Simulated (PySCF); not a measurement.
# Heavy-atom effects in SMILES COc1ccc([Se]C)cc1, C₈H₁₀OSe

Molfile (atoms numbered from 1):
```
C8H10OSe
     RDKit          3D

 20 20  0  0  0  0  0  0  0  0999 V2000
   -3.7343    0.3885   -0.5391 C   0  0  0  0  0  0  0  0  0  0  0  0
   -2.6334   -0.2065   -1.1627 O   0  0  0  0  0  0  0  0  0  0  0  0
   -1.4153   -0.0645   -0.5978 C   0  0  0  0  0  0  0  0  0  0  0  0
   -0.3486   -0.7041   -1.2398 C   0  0  0  0  0  0  0  0  0  0  0  0
    0.9406   -0.6160   -0.7313 C   0  0  0  0  0  0  0  0  0  0  0  0
    1.2018    0.1220    0.4300 C   0  0  0  0  0  0  0  0  0  0  0  0
    2.9268    0.2954    1.2214 Se  0  0  0  0  0  2  0  0  0  0  0  0
    4.0177   -0.4991   -0.1648 C   0  0  0  0  0  0  0  0  0  0  0  0
    0.1350    0.7631    1.0640 C   0  0  0  0  0  0  0  0  0  0  0  0
   -1.1629    0.6730    0.5643 C   0  0  0  0  0  0  0  0  0  0  0  0
   -3.6439    1.4892   -0.5035 H   0  0  0  0  0  0  0  0  0  0  0  0
   -4.6165    0.1266   -1.1373 H   0  0  0  0  0  0  0  0  0  0  0  0
   -3.8780    0.0131    0.4899 H   0  0  0  0  0  0  0  0  0  0  0  0
   -0.5573   -1.2769   -2.1456 H   0  0  0  0  0  0  0  0  0  0  0  0
    1.7442   -1.1363   -1.2546 H   0  0  0  0  0  0  0  0  0  0  0  0
    3.8082   -1.5718   -0.2752 H   0  0  0  0  0  0  0  0  0  0  0  0
    3.8743    0.0214   -1.1215 H   0  0  0  0  0  0  0  0  0  0  0  0
    5.0587   -0.3716    0.1611 H   0  0  0  0  0  0  0  0  0  0  0  0
    0.3116    1.3531    1.9675 H   0  0  0  0  0  0  0  0  0  0  0  0
   -1.9675    1.1894    1.0887 H   0  0  0  0  0  0  0  0  0  0  0  0
  1  2  1  0
  2  3  1  0
  3  4  1  0
  4  5  2  0
  5  6  1  0
  6  7  1  0
  7  8  1  0
  6  9  2  0
  9 10  1  0
 10  3  2  0
  1 11  1  0
  1 12  1  0
  1 13  1  0
  4 14  1  0
  5 15  1  0
  8 16  1  0
  8 17  1  0
  8 18  1  0
  9 19  1  0
 10 20  1  0
M  END
```

[PySCF 2.14.0: GIAO shieldings; PBE/pcSseg-1 (x2c-TZVPall-2c with s functions decontracted on Se), gas phase, Gaussian nuclear model, PBE0-D3(BJ)/def2-SVP geometry]

Equivalent atoms are averaged.

Isotropic shieldings, scalar-relativistic X2C:
```tsv
atoms	σ (ppm)
Se7	1503
O2	218.4
C1	124.7
C3	20.4
C4/C10	64.6
C5/C9	51.7
C6	40.9
C8	164.3
H11/H12/H13	27.51
H14/H20	24.58
H15/H19	24.33
H16/H17/H18	29.03
```

(1) Give the shieldings of the two-component calculation and the changes.

(2) How much does spin–orbit coupling lower the total energy, and what happens to the HOMO–LUMO gap?

Results:

(1) 
| atoms | place against the nearest atom past Zn | spin change | σ, full (ppm) |
| --- | --- | --- | --- |
| Se7 | itself | +265 | 1768 |
| O2 | 5 bonds away | +1.2 | 219.6 |
| C1 | 6 bonds away | +0.7 | 125.3 |
| C3 | 4 bonds away | +0.7 | 21.1 |
| C4/C10 | 3 bonds away | +0.1 | 64.7 |
| C5/C9 | 2 bonds away | +0.2 | 51.9 |
| C6 | bonded | +10.4 | 51.3 |
| C8 | bonded | +9.1 | 173.4 |
| H11/H12/H13 | 7 bonds away | +0.01 | 27.52 |
| H14/H20 | 4 bonds away | +0.01 | 24.59 |
| H15/H19 | 3 bonds away | -0.05 | 24.28 |
| H16/H17/H18 | 2 bonds away | -0.10 | 28.93 |

Spin change: spin–orbit X2C less spin-free X2C; at a heavy nucleus it also holds the spin-dependent field terms, which shield all compounds of the element alike (a few ppm at F already). Among H and C the largest spin change is at C6 (bonded): shielded by 10.4 ppm, so its chemical shift falls against a spin-free estimate.

(2) With screened-nuclear spin–orbit coupling the energy falls by 1.7 eV, nearly all of it in the cores of the heavy atoms; the gap stays at 3.38 eV.

Cost: of two timed runs behind this (inputs of 20 atoms), the shorter took 62 s of wall time and the longer 3 min, on one thread of Arm Neoverse V1. The hosts were shared with other jobs.
